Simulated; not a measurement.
Valence configurations of the rutherfordium ion Rf2+ (all share [Rn]). Method: scalar-relativistic Kohn-Sham, PBE, spin-polarised, spherical densities, finite nucleus; open shells are filled with parallel spins first (spin-orbit coupling, left out, can overturn this in heavy ions); Fermi nuclear charge, rms radius 5.95 fm (estimated from 0.836 A^(1/3) + 0.57 fm); computed with a radial shooting solver on a logarithmic mesh with Libxc functionals. Energies are relative to 5f14 7s2; eigenvalues in eV for spin up.

| valence | E (eV) | moment (Bohr magnetons) | e(5f) | e(6d) | e(7p) | e(7s) |
|---|---|---|---|---|---|---|
| 5f14 7s2 | 0.000 | 0 | -36.317 | - | - | -20.304 |
| 5f14 6d1 7s1 | 1.524 | 2 | -34.548 | -17.687 | - | -20.126 |
| 5f14 7s1.5 7p0.5 | 3.621 | 1 | -37.259 | - | -13.528 | -21.201 |
| 5f13.5 6d0.5 7s2 | 9.473 | 1 | -39.327 | -19.255 | - | -20.927 |
| 5f13 6d1 7s2 | 19.754 | 2 | -42.332 | -20.229 | - | -21.495 |
| 5f13 6d2 7s1 | 19.896 | 4 | -40.392 | -19.490 | - | -21.189 |
| 5f13 6d1.5 7s1 7p0.5 | 23.173 | 4 | -42.244 | -20.726 | -13.933 | -22.154 |
| 5f13 6d0.5 7s2 7p0.5 | 23.300 | 2 | -44.234 | -21.475 | -14.169 | -22.483 |
| 5f12 6d2 7s2 | 42.784 | 4 | -48.341 | -22.076 | - | -22.496 |
| 5f12 7s2 7p2 | 61.214 | 4 | -56.069 | - | -16.844 | -26.247 |

NIST lists [Rn] 5f14 7s2 as the ground configuration; this level of theory agrees among the configurations tried. The energies are those of spherical high-spin densities, not of single terms.

Time and hardware: 10 timed runs behind this needed 0.38 to 0.43 s of wall time each (median 0.4 s), on one thread (processor not recorded).
